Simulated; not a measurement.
`OB[CH2][AlH2]` + CH₃OH → `COBO` + `[CH3][AlH2]`  (ligand exchange at a B–C bond)

Isolated molecules relaxed with PBE0-D4/def2-TZVP; ΔE leaves out vibrations. CCSD(T)/CBS adds triple-zeta CCSD(T) − MP2 to the extrapolated MP2 energy (def2 sets, frozen cores). This one scheme is used for every species. DFT in def2-TZVPP. B3LYP here is the variant with VWN-RPA as its local correlation; programs differ in this. HSE06 is defined as in plane-wave codes. Each species was taken in one conformer, which may not be the lowest.

(1) Is it downhill or uphill in electronic energy at CCSD(T)/CBS, and by how much? (An estimate is asked.)

(2) What do these levels give: B97M-V, B3LYP-D4, BHLYP-D4, CAM-B3LYP-D4, ωB97X-V, B2PLYP, PBE, PBE0, r2SCAN0, HSE06, CAM-B3LYP, CCSD(T)/def2-SVP? (Best estimate.)

Largest T1 diagnostic among the species: 0.013.

## Answers

(1) Computed: Downhill: ΔE = -111.0 kJ/mol.

(2) The program gave: B97M-V -115.5, B3LYP-D4 -116.1, BHLYP-D4 -119.1, CAM-B3LYP-D4 -120.1, ωB97X-V -113.1, B2PLYP -117.5, PBE -107.9, PBE0 -109.0, r2SCAN0 -113.6, HSE06 -109.0, CAM-B3LYP -121.5, CCSD(T)/def2-SVP -126.3 kJ/mol.

At CCSD(T), def2-SVP lies −15.3 kJ/mol from the extrapolated value and def2-TZVPP −1.8 kJ/mol. In def2-TZVPP, CCSD(T) changes the Hartree–Fock value by +13.2 kJ/mol (the triples alone add +1.3 kJ/mol) and MP2 changes it by +14.0 kJ/mol. From BLYP to BHLYP (50 % exact exchange), in def2-TZVPP and without D4, ΔE moves by −3.8 kJ/mol.

Wall-clock times of runs on species here (6 to 10 atoms): CCSD(T)/def2-SVP single point (4 runs), 0.55 to 3.7 s each; CAM-B3LYP-D4/def2-TZVPP single point (4 runs), 1.3 to 4.5 s each; B97M-V/def2-TZVPP single point (4 runs), 4.2 to 13 s each; PBE0-D4/def2-TZVP vibrational analysis (4 runs), 29 s to 2.6 min each. They ran on 2 threads of Arm Neoverse V1 (where recorded). Some hosts were shared, and the program was a development build.
